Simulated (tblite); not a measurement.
Parent: `[F:1][SiH2:2][NH:3][CH:4]1[CH2:5][CH2:6][CH2:7]1` with F1–Si2–N3–C4 47°, Si2–N3–C4–C5 -158°, N3–C4–C5–C6 -133°, C4–C5–C6–C7 12°, C5–C6–C7–C4 -12°, N3–C4–C7–C6 132°, C4H10FNSi.

The geometries are computed with GFN2-xTB (gas phase). One conformer each, not checked by frequencies here.

```json
{"coordinate of the parent": "F1–Si2", "value": "1.608 Å"}
{"coordinate of the parent": "Si2–N3", "value": "1.711 Å"}
{"coordinate of the parent": "N3–C4", "value": "1.435 Å"}
{"coordinate of the parent": "C4–C5", "value": "1.541 Å"}
{"coordinate of the parent": "C5–C6", "value": "1.536 Å"}
{"coordinate of the parent": "C6–C7", "value": "1.536 Å"}
{"coordinate of the parent": "C4–C7", "value": "1.545 Å"}
{"coordinate of the parent": "F1–Si2–N3", "value": "105.1°"}
{"coordinate of the parent": "Si2–N3–C4", "value": "124.9°"}
{"coordinate of the parent": "N3–C4–C5", "value": "116.4°"}
{"coordinate of the parent": "N3–C4–C7", "value": "118.2°"}
{"coordinate of the parent": "C5–C4–C7", "value": "89.2°"}
{"coordinate of the parent": "C4–C5–C6", "value": "89.4°"}
{"coordinate of the parent": "C5–C6–C7", "value": "89.7°"}
{"coordinate of the parent": "C4–C7–C6", "value": "89.2°"}
```

Problem. How does the shared frame change in `[CH:1]#[C:2][C@@H:3]1[CH2:4][CH2:5][C@H:6]1[NH:7][SiH2:8][F:9]` with C5–C6–N7–Si8 -162°, C6–N7–Si8–F9 -179°, C2–C3–C4–C5 -132°, C3–C4–C5–C6 13°, C4–C5–C6–N7 -135°, C2–C3–C6–C5 133°, C6H10FNSi? Atoms pair as F1 = F9, Si2 = Si8, N3 = N7, C4 = C6, C5 = C5, C6 = C4, C7 = C3 (parent first).

Solution. 
| parent | relative | value in the relative | change |
| --- | --- | --- | --- |
| F1–Si2 | F9–Si8 | 1.609 Å | +0.001 |
| Si2–N3 | Si8–N7 | 1.711 Å | 0.000 |
| N3–C4 | N7–C6 | 1.426 Å | -0.009 |
| C4–C5 | C6–C5 | 1.539 Å | -0.002 |
| C5–C6 | C5–C4 | 1.535 Å | -0.001 |
| C6–C7 | C4–C3 | 1.545 Å | +0.009 |
| C4–C7 | C6–C3 | 1.560 Å | +0.015 |
| F1–Si2–N3 | F9–Si8–N7 | 102.6° | -2.5 |
| Si2–N3–C4 | Si8–N7–C6 | 124.4° | -0.5 |
| N3–C4–C5 | N7–C6–C5 | 117.4° | +1.0 |
| N3–C4–C7 | N7–C6–C3 | 118.1° | -0.1 |
| C5–C4–C7 | C5–C6–C3 | 89.0° | -0.2 |
| C4–C5–C6 | C6–C5–C4 | 89.7° | +0.3 |
| C5–C6–C7 | C5–C4–C3 | 89.7° | 0.0 |
| C4–C7–C6 | C6–C3–C4 | 88.6° | -0.6 |

Of the parent's bonds, C4–C7 changes most (+0.015 Å). Bonds of the relative outside the shared frame: C1≡C2 1.198, C2–C3 1.438 Å. Point group C1 → C1.

Problem. How does the shared frame change in `[CH3:1][CH2:2][C@@H:3]1[CH2:4][CH2:5][C@@H:6]1[NH:7][SiH2:8][F:9]` with C1–C2–C3–C4 176°, C5–C6–N7–Si8 107°, C6–N7–Si8–F9 45°, C2–C3–C4–C5 -133°, C3–C4–C5–C6 11°, C4–C5–C6–N7 107°, C2–C3–C6–C5 132°, C6H14FNSi? Atoms pair as F1 = F9, Si2 = Si8, N3 = N7, C4 = C6, C5 = C3, C6 = C4, C7 = C5 (parent first).

Solution. 
```csv
parent,relative,value in the relative,change
F1–Si2,F9–Si8,1.609 Å,+0.001
Si2–N3,Si8–N7,1.708 Å,-0.003
N3–C4,N7–C6,1.437 Å,+0.002
C4–C5,C6–C3,1.554 Å,+0.013
C5–C6,C3–C4,1.540 Å,+0.004
C6–C7,C4–C5,1.536 Å,0.000
C4–C7,C6–C5,1.546 Å,+0.001
F1–Si2–N3,F9–Si8–N7,105.1°,0.0
Si2–N3–C4,Si8–N7–C6,125.5°,+0.6
N3–C4–C5,N7–C6–C3,115.4°,-1.0
N3–C4–C7,N7–C6–C5,115.0°,-3.2
C5–C4–C7,C3–C6–C5,89.0°,-0.2
C4–C5–C6,C6–C3–C4,89.3°,-0.1
C5–C6–C7,C3–C4–C5,89.9°,+0.2
C4–C7–C6,C6–C5–C4,89.8°,+0.6
```

Of the parent's bonds, C4–C5 changes most (+0.013 Å). Bonds of the relative outside the shared frame: C1–C2 1.525, C2–C3 1.521 Å. Point group C1 → C1.

Run times: 3 timed runs behind this (GFN2-xTB geometry optimisation; inputs of 17 to 23 atoms) took 1.3 to 2.4 s of wall time each, on one thread of Arm Neoverse N1. The hosts were shared with other jobs, which can slow a run.
